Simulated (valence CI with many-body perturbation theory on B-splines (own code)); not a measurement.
**E1 line list for Fl109+**

Calculated by relativistic CI+MBPT: three valence electrons over a frozen Dirac-Fock core [He], a basis of 11 s, 11 p, 10 d, 8 f, 5 g, 2 h functions for each j, with the one-electron correlation potential Σ1 (screened to all orders), the two-electron term Σ2, the three-electron term Σ3, Breit, model QED; selected single and double excitations, second order for the rest, scaled by the run's own slope (own B-spline code, finite nucleus).

The last digits are not significant, and no measured levels were compared; by estimate large intervals hold to a few tenths of a per cent, small ones and those within an open d or f shell to about a per cent. The start configuration was taken from a lighter ion of the sequence.

Lines 101 to 150 of 600 in falling wavelength, among levels below 51768 eV, chosen from the strongest by gf and those to the six lowest levels. Wavelengths and rates use the calculated energies. Electric multipoles are in the length gauge, E1 and E2 with the static RPA response of the core. Weak lines are less certain than strong ones. Lines between different terms over intervals too small for the method are left out, as are lines whose strength nearly cancels. The highest levels of a list are the least certain.

Levels are named by their leading jj configuration (3d3/2^4 stands for four electrons in 3d with j = 3/2), which in mixed levels can hold well under half, so a name can repeat and another be missing. Letters in brackets count levels of one name in rising energy.

```csv
λ vac (nm),Upper,Lower,A (s⁻¹),log gf,Branch %
0.7802,(2s 2p1/2 4d3/2) J=3/2 [b],(2s 2p1/2 4p1/2) J=3/2,1.83e+13,-0.18,0.3
0.7799,(2s 2p1/2 4p3/2) J=3/2 [a],(2s 2p1/2 4s) J=1/2 [a],4.41e+13,0.21,7.6
0.7789,(2s^2 4p3/2) J=3/2,(2s^2 4s) J=1/2,4.60e+13,0.22,15.6
0.7789,(2s 2p1/2 4p3/2) J=5/2,(2s 2p1/2 4s) J=3/2,4.58e+13,0.40,14.4
0.7778,(2s 2p1/2 4p3/2) J=3/2 [b],(2s 2p1/2 4s) J=3/2,2.06e+13,-0.13,2.2
0.7334,(2s 2p1/2 6p1/2) J=3/2,(2s 2p1/2 5d3/2) J=3/2 [b],1.20e+13,-0.41,1.2
0.7321,(2s 2p1/2 6p1/2) J=3/2,(2s 2p1/2 5d3/2) J=5/2,4.04e+13,0.11,4.2
0.7318,(2s 2p1/2 6p1/2) J=1/2 [a],(2s 2p1/2 5d3/2) J=3/2 [a],5.36e+13,-0.06,6.7
0.7318,(2s^2 6p1/2) J=1/2,(2s^2 5d3/2) J=3/2,5.39e+13,-0.06,10.0
0.7317,(2s 2p1/2 6s) J=3/2,(2s 2p1/2 5p3/2) J=3/2 [b],1.82e+13,-0.23,2.8
0.7317,(2p1/2^2 6p1/2) J=1/2,(2p1/2^2 5d3/2) J=3/2,5.33e+13,-0.07,5.7
0.7314,(2s 2p1/2 6s) J=3/2,(2s 2p1/2 5p3/2) J=5/2,6.15e+13,0.29,9.4
0.7310,(2s 2p1/2 6p1/2) J=1/2 [b],(2s 2p1/2 5d3/2) J=1/2,2.36e+13,-0.42,3.5
0.7309,(2s 2p1/2 6s) J=1/2 [a],(2s 2p1/2 5p3/2) J=3/2 [a],8.19e+13,0.12,12.8
0.7309,(2p1/2^2 6s) J=1/2,(2p1/2^2 5p3/2) J=3/2,8.03e+13,0.11,13.2
0.7306,(2s^2 6s) J=1/2,(2s^2 5p3/2) J=3/2,8.22e+13,0.12,12.3
0.7304,(2s 2p1/2 6p1/2) J=1/2 [b],(2s 2p1/2 5d3/2) J=3/2 [b],2.99e+13,-0.32,4.5
0.7300,(2s 2p1/2 6s) J=1/2 [b],(2s 2p1/2 5p3/2) J=1/2,3.62e+13,-0.24,5.8
0.7297,(2s 2p1/2 6s) J=1/2 [b],(2s 2p1/2 5p3/2) J=3/2 [b],4.57e+13,-0.14,7.3
0.6311,(2s 2p1/2 6p3/2) J=1/2,(2s 2p1/2 5d5/2) J=3/2,2.19e+13,-0.58,4.2
0.6306,(2s 2p1/2 6p3/2) J=3/2 [b],(2s 2p1/2 5d5/2) J=5/2 [b],1.85e+13,-0.36,4.9
0.6305,(2s^2 6p3/2) J=3/2,(2s^2 5d5/2) J=5/2,2.20e+13,-0.28,13.8
0.6304,(2s 2p1/2 6p3/2) J=3/2 [a],(2s 2p1/2 5d5/2) J=5/2 [a],2.18e+13,-0.28,7.8
0.6297,(2s 2p1/2 6d3/2) J=3/2 [a],(2s 2p1/2 5f5/2) J=5/2 [a],1.05e+13,-0.60,1.1
0.6297,(2s^2 6d3/2) J=3/2,(2s^2 5f5/2) J=5/2,1.05e+13,-0.60,0.7
0.6297,(2s 2p1/2 6p3/2) J=5/2,(2s 2p1/2 5d5/2) J=7/2,1.88e+13,-0.17,12.5
0.6296,(2s 2p1/2 6d3/2) J=5/2,(2s 2p1/2 5f5/2) J=7/2,9.37e+12,-0.48,1.8
0.6234,(2s^2 6d5/2) J=5/2,(2s^2 5f7/2) J=7/2,7.60e+12,-0.58,0.6
0.6232,(2s 2p1/2 6d5/2) J=5/2 [a],(2s 2p1/2 5f7/2) J=7/2 [a],7.56e+12,-0.58,0.6
0.6232,(2s 2p1/2 6d5/2) J=5/2 [b],(2s 2p1/2 5f7/2) J=7/2 [b],6.93e+12,-0.62,0.5
0.6231,(2s 2p1/2 6d5/2) J=7/2,(2s 2p1/2 5f7/2) J=9/2,7.11e+12,-0.48,0.5
0.6145,(2s^2 6h9/2) J=9/2,(2s^2 5g9/2) J=9/2,5.25e+12,-0.53,2.1
0.6094,(2s^2 6h11/2) J=11/2,(2s^2 5g9/2) J=9/2,2.41e+14,1.21,97.6
0.6086,(2s^2 6g7/2) J=7/2,(2s^2 5f7/2) J=7/2,5.82e+12,-0.59,1.5
0.6014,(2s^2 6h9/2) J=9/2,(2s^2 5g7/2) J=7/2,2.40e+14,1.11,95.5
0.6011,(2s^2 6g9/2) J=9/2,(2s^2 5f7/2) J=7/2,1.62e+14,0.94,42.8
0.5978,(2s 2p1/2 6f5/2) J=5/2,(2s 2p1/2 5d5/2) J=5/2 [a],7.32e+12,-0.63,1.0
0.5974,(2s^2 6f5/2) J=5/2,(2s^2 5d5/2) J=5/2,7.36e+12,-0.63,1.0
0.5867,(2s^2 6g7/2) J=7/2,(2s^2 5f5/2) J=5/2,1.59e+14,0.82,40.4
0.5850,(2s^2 6f7/2) J=7/2,(2s^2 5d5/2) J=5/2,1.04e+14,0.63,15.2
0.5757,(2s 2p1/2 6d3/2) J=5/2,(2s 2p1/2 5p3/2) J=5/2,1.05e+13,-0.50,2.0
0.5756,(2s 2p1/2 6d3/2) J=3/2 [a],(2s 2p1/2 5p3/2) J=3/2 [a],1.21e+13,-0.62,1.2
0.5747,(2s^2 6d3/2) J=3/2,(2s^2 5p3/2) J=3/2,1.22e+13,-0.62,0.8
0.5534,(2s 2p1/2 6f5/2) J=5/2,(2s 2p1/2 5d3/2) J=3/2 [a],9.38e+13,0.41,13.1
0.5533,(2s^2 6f5/2) J=5/2,(2s^2 5d3/2) J=3/2,9.46e+13,0.42,12.7
0.5510,(2s 2p1/2 6d5/2) J=7/2,(2s 2p1/2 5p3/2) J=5/2,5.73e+13,0.32,4.4
0.5509,(2s 2p1/2 6d5/2) J=5/2 [b],(2s 2p1/2 5p3/2) J=3/2 [b],4.82e+13,0.12,3.7
0.5509,(2s 2p1/2 6d5/2) J=5/2 [a],(2s 2p1/2 5p3/2) J=3/2 [a],5.72e+13,0.19,4.4
0.5507,(2s 2p1/2 6d5/2) J=5/2 [b],(2s 2p1/2 5p3/2) J=5/2,8.91e+12,-0.61,0.7
0.5503,(2s^2 6d5/2) J=5/2,(2s^2 5p3/2) J=3/2,5.71e+13,0.19,4.4
```

**Question.** How does gf follow from A for the line at 0.5510 nm?

**Answer.** gf = 1.4992 × (2J+1)_upper × A / σ², with σ = 18150413 cm⁻¹ and 2J+1 = 8: gf = 2.08.

The run behind this needed 2.1 min (wall time) on one thread of Arm Neoverse V1. The host was shared with other jobs, which can slow a run.
